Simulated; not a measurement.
Consider the isomerisation: `C/C=C1\N[SiH2]1` → `CC([SiH3])=C=N`.

Gas-phase electronic energies from the program, PBE0-D4/def2-TZVP geometries. CBS: MP2 limit from def2 TZ/QZ plus the TZ coupled-cluster correction, frozen cores. Functionals use def2-TZVPP. One conformer a species, not always the lowest.

```json
{"level": "revPBE-D4", "ΔE (kcal/mol)": "-8.5"}
{"level": "PBE-QIDH", "ΔE (kcal/mol)": "-6.1"}
{"level": "r2SCAN", "ΔE (kcal/mol)": "-8.0"}
{"level": "CCSD(T)/def2-SVP", "ΔE (kcal/mol)": "-11.8"}
```

Question: What does CCSD(T)/CBS give? (An estimate is asked.)

Answer: the program gave: -6.7 kcal/mol. The listed levels differ from it by -1.8, 0.6, -1.3, -5.1 kcal/mol.

Largest T1 diagnostic among the species: 0.014.

From BLYP to BHLYP (50 % exact exchange), in def2-TZVPP and without D4, ΔE moves by +2.1 kcal/mol. Leaving LDA and LC-ωPBE aside and taking each functional with its dispersion term where it has one, the values, not all of them listed here, spread over 5.4 kcal/mol, from BLYP-D4 to PBE-QIDH. LDA lies +4.9 kcal/mol from PBE without D4.

CCSD(T)/CBS has its own doubt, a few kJ/mol and more with outer-core shells, so smaller differences from it don't rank the levels.

Wall-clock times of runs on species here (12 atoms): revPBE-D4/def2-TZVPP single point (2 runs), 0.9 to 1.8 s each; PBE0-D4/def2-TZVP vibrational analysis (2 runs), 71 s to 2.2 min each. They ran on 4 threads of Arm Neoverse V2 (where recorded). Some hosts were shared, and the program was a development build.
